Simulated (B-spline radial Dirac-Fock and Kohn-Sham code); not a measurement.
Energy-loss ionisation edge M4 (3d3/2) of La

System: the free lanthanum atom in the configuration [Xe] 5d1 6s2. Model: the first Born approximation with generalised oscillator strengths from a Dirac-Hartree-Slater potential (longitudinal and transverse terms; continuum final states only, so no white lines or fine structure). Program: a radial atomic solver. The edge is taken at 853.0 eV (tabulated value).

Input of the calculation (task.json; shells as n, l, electrons):

```json
{"items": [{
  "Z": 57,
  "q": 0,
  "cfg": [[1, 0, 2], [2, 0, 2], [2, 1, 6], [3, 0, 2], [3, 1, 6], [3, 2, 10], [4, 0, 2], [4, 1, 6], [4, 2, 10], [5, 0, 2], [5, 1, 6], [5, 2, 1], [6, 0, 2]],
  "A": 139,
  "rrms": 4.855,
  "do": "eels",
  "beams": [[60, 10], [60, 20], [60, 100], [80, 20], [80, 50], [100, 5], [100, 10], [100, 20], [100, 50], [120, 10], [120, 20], [200, 20], [300, 5], [300, 20]],
  "edges": {"M4": 853.0}
}]}
```

Launch: `python xray2_run.py task.json out`

Edge shape dσ/dE in barn per eV:

```
E − edge (eV)  60 kV, 10 mrad  200 kV, 20 mrad  300 kV, 20 mrad
            1            1.25             2.20             2.10
            3            2.71             4.64             4.38
            6            5.68             9.62             9.05
           10            9.05             15.3             14.4
           15            10.8             18.4             17.2
           20            11.3             19.3             18.1
           30            11.4             19.7             18.6
           40            11.0             19.1             18.0
           50            10.3             18.2             17.1
           65            9.48             17.0             16.0
           80            8.80             16.0             15.2
          100            7.95             14.8             14.0
          125            7.07             13.5             12.9
          150            6.31             12.4             11.8
          200            5.06             10.4             10.0
          250            4.08             8.83             8.55
          300            3.31             7.52             7.33
```

For the first setting the maximum lies 30 eV above the edge, a delayed edge: the centrifugal barrier keeps slow electrons of high angular momentum away from the core. The intensity 300 eV above the edge is 29 % of the maximum.
